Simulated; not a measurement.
sulfolane (C₄H₈O₂S), singlet, at a GFN2-xTB geometry; HF/6-31G run with an electronic-structure code.

This input is right and runs as meant.

The program was given this input:
Input:
```yaml
crystal:
  periodic: [false, false, false]
  atoms:
    - {symbol: O, position_ang: [1.59952733, 0.87545052, -0.67687010]}
    - {symbol: S, position_ang: [0.60214094, 0.39875339, 0.24138734]}
    - {symbol: O, position_ang: [0.78650253, 0.70464053, 1.63338603]}
    - {symbol: C, position_ang: [-1.06639478, 0.92788654, -0.29957718]}
    - {symbol: C, position_ang: [-1.60702172, -0.31440064, -0.97277248]}
    - {symbol: C, position_ang: [-1.15076282, -1.51187602, -0.13277313]}
    - {symbol: C, position_ang: [0.35103521, -1.40161625, 0.01280255]}
    - {symbol: H, position_ang: [-1.61765612, 1.19700565, 0.59605374]}
    - {symbol: H, position_ang: [-0.96068093, 1.78115244, -0.95933744]}
    - {symbol: H, position_ang: [-2.69436558, -0.28881279, -1.05393113]}
    - {symbol: H, position_ang: [-1.18825946, -0.39722459, -1.97751409]}
    - {symbol: H, position_ang: [-1.44273338, -2.45088175, -0.60455652]}
    - {symbol: H, position_ang: [-1.61813355, -1.46124186, 0.85248222]}
    - {symbol: H, position_ang: [0.75341325, -1.91841049, 0.87624760]}
    - {symbol: H, position_ang: [0.88478642, -1.68233103, -0.88984786]}
basis:
  gaussian:
    orbitals: 6-31G
hamiltonian:
  xc: hf
```

It converges to -702.92102 Eh.

Edit:
```diff
   xc: hf
+total_charge: 0.5
```

Q: What happens when this is run?

A: The charge isn't a whole number. The program stops before any SCF cycle: `Error: invalid value for 'total_charge': a molecule in open space takes a whole number`.

Edit:
```diff
   xc: hf
+kpoints:
+  mp_grid: {grid: [1, 1, 1]}
```

Q: What does the program do after this edit?

A: A plane-wave key was typed in a Gaussian-basis run. The program stops before any SCF cycle: `Error: invalid value for 'basis.gaussian': such a run doesn't read kpoints; remove what it names`.

Edit:
Input:
```diff
   gaussian:
-    orbitals: 6-31G
+    orbital: 6-31G
 hamiltonian:
```

Q: What does the program do after this edit?

A: A key is misspelt. The program stops before any SCF cycle: `Error: YAML parse error: error: line 21 column 5: unknown field 'orbital', expected one of orbitals, fitting, final_grid, nuclear_model, ghost_atoms, point_charges, symmetry_tolerance_ang, pivot_positions_ang, initial_orbitals, maximum_overlap, occupation`.

Edit:
```diff
 crystal:
-  periodic: [false, false, false]
+  periodic: [true, true, true]
   atoms:
```

Q: What does the program do after this edit?

A: periodic was left true beside a Gaussian basis. The program stops before any SCF cycle: `Error: YAML parse error: error: line 2 column 3: crystal: missing field 'lattice' (a structure is typed as 'lattice' and 'atoms', a molecule's as 'atoms' in Å alone, or read from a run's directory, 'checkpoint')`.
